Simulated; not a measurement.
Cartesian coordinates in Å:
```
C -2.792 0.752 -0.509
C -1.742 0.120 0.016
N -0.439 0.101 -0.467
Si -0.139 0.181 -2.179
C 0.629 -0.165 0.527
C 0.630 -1.643 0.914
C 0.419 0.710 1.762
C 1.983 0.202 -0.072
H -3.769 0.629 -0.063
H -2.718 1.385 -1.386
H -1.898 -0.470 0.916
H -1.431 -0.028 -2.869
H 0.437 1.483 -2.617
H 0.811 -0.884 -2.601
H 0.819 -2.266 0.037
H 1.406 -1.848 1.656
H -0.328 -1.943 1.344
H 0.380 1.764 1.478
H 1.245 0.569 2.461
H -0.506 0.469 2.287
H 2.764 0.051 0.674
H 2.005 1.251 -0.376
H 2.233 -0.420 -0.934
```

The species carries charge 0 and has multiplicity 1.

(1) List the B3LYP/def2-TZVPP orbital energies in eV. (Best estimate.)

## Answers

(1) Computed: Occupied: -1799.01, -389.52, -278.22, -277.57, -276.73, -276.62, -276.59, -276.11, -143.51, -98.84, -98.83, -98.81, -25.24, -21.96, -19.76, -19.12, -19.01, -16.07, -15.81, -13.83, -13.54, -12.58, -12.51, -11.83, -11.52, -11.16, -10.71, -10.32, -10.17, -10.11, -9.75, -9.52, -9.18, -8.98, -8.15, -5.73. Lowest empty: 0.39, 0.52, 0.96, 1.29, 1.50, 1.52, 1.89, 2.15.

B3LYP here is the variant with VWN-RPA as its local correlation; programs differ in this.
